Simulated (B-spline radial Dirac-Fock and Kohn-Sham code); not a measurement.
## The Mt atom: differential elastic cross section for electrons at 1.5 keV

Model: relativistic (Dirac) partial waves in the static field of the Dirac-Fock atom with Furness-McCarthy exchange, without polarisation or absorption potentials. Program: an atomic code on a B-spline grid.

```tsv
θ (°)	dσ/dΩ (a₀²/sr)	Sherman function
0	187	0.000
1	179	0.000
2	160	0.000
3	133	0.000
5	79.1	0.001
7	42.0	0.002
10	16.3	0.003
15	4.91	-0.003
20	2.19	-0.023
25	1.19	-0.039
30	0.741	-0.025
40	0.420	0.099
50	0.262	0.139
60	0.104	-0.104
70	0.0769	-0.376
80	0.169	0.007
90	0.173	0.198
100	0.0504	0.522
110	0.0155	-0.881
120	0.162	-0.263
130	0.259	-0.143
140	0.128	-0.115
150	0.00465	-0.591
160	0.256	-0.022
170	0.792	-0.010
180	1.08	0.000
```

Task: What integrated cross sections go with this distribution?

Result: The total elastic cross section is 9.74 a₀², the first transport cross section 2.10 a₀² and the second, weighted with (3/2) sin²θ, 2.13 a₀². The mean deflection is ⟨1 − cos θ⟩ = 0.216, and 9.1 % of the collisions scatter beyond 90°.

On this grid of angles the cross section has minima near 70°, 110°, 150°, from interference among the few low partial waves with large phase shifts.

Values without a named source are computed, but for edge energies of neutral atoms, which are taken from tables.
